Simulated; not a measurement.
Problem. The protactinium ion Pa12+, configuration [Xe] 4f14 5d10 6s1 (the NIST ground configuration). All-electron calculation, scalar-relativistic Kohn-Sham, r2SCAN, spin-polarised, spherical densities, finite nucleus; open shells are filled with parallel spins first (spin-orbit coupling, left out, can overturn this in heavy ions); meta-GGA in the generalised Kohn-Sham scheme; Fermi nuclear charge, rms radius 5.6995 fm. Program: a radial shooting solver on a logarithmic mesh with Libxc functionals. Some entries of the table are withheld. Estimate them.

orbital,occ.,eigenvalue (hartree),<1/r> (bohr^-1),<r^2> (bohr^2)
1s up,1,-4159.994,120.2,0.0002702
1s down,1,-4159.991,120.2,0.0002702
2s up,1,-781.3121,28.35,0.004040
2s down,1,-781.3107,28.35,0.004040
2p up,3,-652.8899,23.82,0.003592
2p down,3,-652.8884,23.82,0.003592
3s up,1,-201.9913,10.47,0.02584
3s down,1,-201.9892,10.47,0.02584
3p up,3,-166.1024,9.191,0.02760
3p down,3,-166.1002,9.191,0.02760
3d up,5,-134.2805,8.529,0.02300
3d down,5,-134.2783,8.529,0.02300
4s up,1,-56.28735,4.560,0.1196
4s down,1,-56.28205,4.560,0.1196
4p up,3,-44.50672,4.030,0.1390
4p down,3,-44.50096,4.030,0.1390
4d up,5,-32.38177,3.639,0.1521
4d down,5,-32.37532,3.639,0.1521
4f up,7,-19.49102,3.292,0.1530
4f down,7,-19.48480,3.292,0.1530
5s up,1,-17.40025,2.048,0.5161
5s down,1,-17.38998,2.047,0.5157
5p up,3,-13.74934,1.783,0.6462
5p down,3,-13.73783,1.784,0.6437
5d up,5,-9.75988,1.507,0.8628
5d down,5,-9.73537,1.514,0.8537
6s up,1,(1),1.010,1.962
6s down,0,(2),1.014,1.958

Solution. 
(1) 6s up eigenvalue (hartree): -7.34551
(2) 6s down eigenvalue (hartree): -7.22712

The run behind this took 0.26 s (wall time) on one thread (processor not recorded).
